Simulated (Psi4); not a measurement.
Input for Psi4:
```
memory 2 GB

molecule mol {
0 1
  C    -0.417781   -1.214189   -1.412677
  Si    0.000000    0.000000   -0.000000
  C     0.005541    1.785287   -0.676144
  C    -1.310410   -0.153853    1.379712
  C     1.722650   -0.417246    0.709109
  H    -1.393964   -1.004244   -1.839505
  H    -0.429310   -2.241604   -1.061285
  H     0.309978   -1.152215   -2.216244
  H     0.240358    2.503370    0.103862
  H    -0.962114    2.055656   -1.088135
  H     0.741828    1.907685   -1.464873
  H    -2.304575    0.077452    1.009137
  H    -1.339921   -1.159908    1.787357
  H    -1.102103    0.525166    2.201134
  H     1.754239   -1.428607    1.103244
  H     2.493527   -0.339218   -0.051714
  H     1.992058    0.256468    1.517021
}

set basis sto-3g
set reference rhf
set puream true

energy('ccsd')
print_variables()
```

Problem. What does this run give for the total energy, coupled-cluster correlation energy (without the perturbative part), nuclear repulsion energy, number of basis functions, MP2 correlation energy?

Solution. 
The total energy is -442.6288 Eh and the coupled-cluster correlation energy (without the perturbative part) is -0.3344 Eh. The nuclear repulsion energy comes out as 243.4010 Eh and the number of basis functions is 41. The MP2 correlation energy comes out as -0.2532 Eh.
